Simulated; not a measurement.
The numbers below are computed, except where a source is named.
All-electron atom: Lv in [Rn] 5f14 6d10 7s2 7p3 7d1 (a chosen configuration; the ground configuration is not known). Code: a radial shooting solver on a logarithmic mesh with Libxc functionals. Model: scalar-relativistic Kohn-Sham, PBE, spin-polarised, spherical densities, finite nucleus; open shells are filled with parallel spins first (spin-orbit coupling, left out, can overturn this in heavy ions); Fermi nuclear charge, rms radius 6.12 fm (estimated from 0.836 A^(1/3) + 0.57 fm).

Radial electron density D(r) = 4 pi r^2 rho(r):

```
   r/bohr * D(r) (the largest magnitude, 247, reaches the edge; | marks zero)
 0.002498 |                                   *
 0.003552 |                                        *
 0.005051 |                                         *
 0.007124 |                                      *
  0.01013 |                                  *
   0.0144 |                                    *
  0.02048 |                                              *
  0.02912 |                                                      *
  0.04141 |                                               *
  0.05841 |                                            *
  0.08306 |                                                      *
   0.1181 |                                           *
   0.1679 |                                       *
   0.2388 |                                      *
   0.3368 |                  *
   0.4789 |                  *
    0.681 |           *
   0.9683 |     *
    1.377 |  *
    1.942 |*
    2.762 *
    3.927 *
    5.583 *
    7.939 *
     11.2 *
    15.92 *
    22.64 *
```

D(r) has 5 maxima, at r = 0.00463, 0.0291, 0.0858, 0.202, 0.460 bohr, and minima at 0.0113, 0.0522, 0.147, 0.377 bohr, inside which lie 1.76, 10.45, 30.32, 62.67 electrons.

The run behind this took 0.51 s on one thread (processor not recorded).
